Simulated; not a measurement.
Basis-set extrapolation for `CO[SiH2]CO` (PBE0-D4/def2-TZVP geometry, frozen core, the Gaussian-basis code of the program). Multiplicity 1, RHF reference.

```tsv
	def2-TZVPP	def2-QZVPP
HF	-519.180173	-519.200760
MP2 correlation	-0.951801	-1.022640
CCSD(T) correlation	-1.032506	not run
```

Energies in hartree. Use E(X) = E(∞) + A·exp(−7.88·√X) for Hartree–Fock and E(X) = E(∞) + B·X^(−2.97) for correlation, with X = 3 and 4, and add CCSD(T) minus MP2 of the smaller set to the MP2 limit.

Problem. What is the CCSD(T) energy at the basis-set limit?

Solution. HF limit: -519.200760 + (-0.020587) × 0.13774 = -519.20360. MP2 limit: -1.022640 + (-0.070839) × 0.74074 = -1.07511. Higher-order term: -1.032506 − (-0.951801) = -0.08070. Total: -520.35941 hartree, 3.99 eV below CCSD(T)/def2-TZVPP.

Wall times of runs on this molecule (13 atoms): PBE0-D4/def2-TZVPP single point, 2.7 s; CCSD(T)/def2-TZVPP single point, 3.2 min. They ran on 4 threads of Arm Neoverse V2. The hosts were shared, so the times are rough. The program was a development build.
